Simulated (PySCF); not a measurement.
Here is a job for PySCF.
```python
from pyscf import gto, scf, mcscf
import numpy

mol = gto.Mole()
mol.atom = '''
    F    -0.439964   -1.344991   -1.294960
    Sb   -0.000000   -0.000000   -0.000000
    F     1.861429   -0.212713   -0.411491
    F     0.144926   -1.351016    1.353974
    F    -0.144926    1.351016   -1.353974
    F     0.439964    1.344991    1.294960
    F    -1.861429    0.212713    0.411491
'''
mol.basis = 'sto-3g'
mol.charge = -1
mol.spin = 0
mol.verbose = 3
mol.build()

mf = scf.RHF(mol)
mf.kernel()
mc = mcscf.CASSCF(mf, 4, 2)
mc.fix_spin_(ss=0.0)
mc = mc.newton()
mc.kernel()
occ = numpy.linalg.eigvalsh(mc.fcisolver.make_rdm1(mc.ci, mc.ncas, mc.nelecas))[::-1]
ss = mc.fcisolver.spin_square(mc.ci, mc.ncas, mc.nelecas)[0]
print('natural occupations', occ.round(4), ' <S^2>', round(ss, 4))
```

Problem. Give the total energy at the level CASSCF(2,4)/STO-3G (PySCF).

Solution. -6839.407914 Ha

Problem. Give the SCF-reference HOMO energy at the level CASSCF(2,4)/STO-3G.

Solution. -2.93 eV

Problem. Predict the SCF-reference Mulliken (on the basis functions themselves) charges in atom order from CASSCF(2,4)/STO-3G.

Solution. F1 -0.47, Sb2 1.81, F3 -0.47, F4 -0.47, F5 -0.47, F6 -0.47, F7 -0.47

Problem. Predict the SCF-reference HOMO-LUMO gap from CASSCF(2,4)/STO-3G.

Solution. 19.69 eV

Problem. Estimate the nuclear repulsion energy that CASSCF(2,4)/STO-3G returns for this input.

Solution. 982.8781 Eh

Problem. Predict the natural occupations of the active orbitals from CASSCF(2,4)/STO-3G.

Solution. 1.99, 0.01, 0.00, 0.00
